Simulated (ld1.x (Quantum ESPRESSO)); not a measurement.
# Ra: ultrasoft pseudisation with PBE, scalar-relativistic reference atom.

* Element: radium (Ra)
* Generator: ld1.x (Quantum ESPRESSO) 7.5
* Type: ultrasoft
* Functional: PBE
* Relativity: scalar-relativistic
* Frozen core: [Xe] 4f14 5d10
* Valence charge: 10
* Reference configuration: 6s2 6p6 6d0 7s1 7p0 (charge +1)
* Partial waves: 6s (bound): rcut 2.10, rcutus 2.45 bohr; 7s (bound): rcut 2.10, rcutus 2.45 bohr; 6p (bound): rcut 3.10, rcutus 3.65 bohr; 7p (bound, empty): rcut 3.10, rcutus 3.65 bohr; 6d (bound, empty): rcut 3.25, rcutus 4.15 bohr; 6d channel at 0.1 Ry: rcut 3.25, rcutus 4.15 bohr
* Local potential: all-electron potential smoothed inside 2.00 bohr (lloc = -2)
* Core correction: a·sin(br)/r model core, default radius (core density twice the valence density)
* Augmentation charge: PSQ, radius 2.00 bohr

**Question.** Is a potential produced?

**Answer.** No. ld1.x (Quantum ESPRESSO) 7.5 stopped with "chargeps: negative rho": the spherical valence density built from the smooth waves and the augmentation charge turned negative at some radius.

Time and hardware: the calculation behind this lasted 0.22 s of wall time on one thread (processor not recorded).
